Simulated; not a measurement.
The numbers below are computed, except where a source is named.
Lu2+, 69 electrons, occupied as [Kr] 4d10 4f14 5s2 5p5 6s1 6p1 (not the ground configuration). Level of theory: Dirac Kohn-Sham, exchange-only LDA, spin-unpolarised, spherical densities, point nucleus; open shells fill j = l - 1/2 first (a radial shooting solver on a logarithmic mesh with Libxc functionals).

Spin-orbit splittings of the eigenvalues, e(l+1/2) - e(l-1/2), with zeta = 2 splitting/(2l+1) and mean radii in bohr:

| shell | occ. | splitting (eV) | zeta (eV) | <r> j=l-1/2 | <r> j=l+1/2 |
|---|---|---|---|---|---|
| 2p | 6 | 1116 | 744.2 | 0.06743 | 0.07504 |
| 3p | 6 | 238.0 | 158.7 | 0.2021 | 0.2164 |
| 3d | 10 | 52.01 | 20.81 | 0.1899 | 0.1943 |
| 4p | 6 | 54.33 | 36.22 | 0.4852 | 0.5183 |
| 4d | 10 | 9.912 | 3.965 | 0.5414 | 0.5531 |
| 4f | 14 | 1.538 | 0.4395 | 0.7040 | 0.7175 |
| 5p | 5 | 7.353 | 4.902 | 1.286 | 1.387 |
| 5d | 0 | 0.6269 | 0.2507 | 1.994 | 2.045 |
| 5f | 0 | 0.01054 | 0.003012 | 5.684 | 5.703 |
| 6p | 1 | 1.001 | 0.6675 | 3.435 | 3.644 |
| 7p | 0 | 0.2940 | 0.1960 | 7.123 | 7.476 |

Time and hardware: the calculation behind this took 0.21 s (wall time) on one thread (processor not recorded).
